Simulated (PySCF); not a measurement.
# How the electrostatic solvation energy scales with the dielectric constant

System: Cl$_{2}$Ge, singlet, at a GFN2-xTB geometry. Level: HF/def2-SVP in PySCF. Sums are taken with unrounded values, so a last digit can differ.

IEF-PCM at a fixed geometry gives E(solvent) - E(gas) = -3.50 kcal/mol in methanol (ε = 32.613). Other solvents: dichloromethane (ε = 8.93), chloroform (ε = 4.7113), n-hexane (ε = 1.8819).

Task: Estimate the other solvents by scaling with f(ε) = (ε - 1)/(2ε + 1) (Onsager, for a dipole).

Result: f = 0.4774 for methanol; each estimate is -3.50 × f(ε)/0.4774.
| solvent | f(ε) | estimate (kcal/mol) | IEF-PCM run (kcal/mol) |
|---|---|---|---|
| dichloromethane | 0.4205 | -3.09 | -3.04 |
| chloroform | 0.3561 | -2.61 | -2.54 |
| n-hexane | 0.1851 | -1.36 | -1.27 |
The scaling leaves out higher multipoles, the cavity's shape and the solute's polarisation. Cavity and dispersion terms are in neither column.
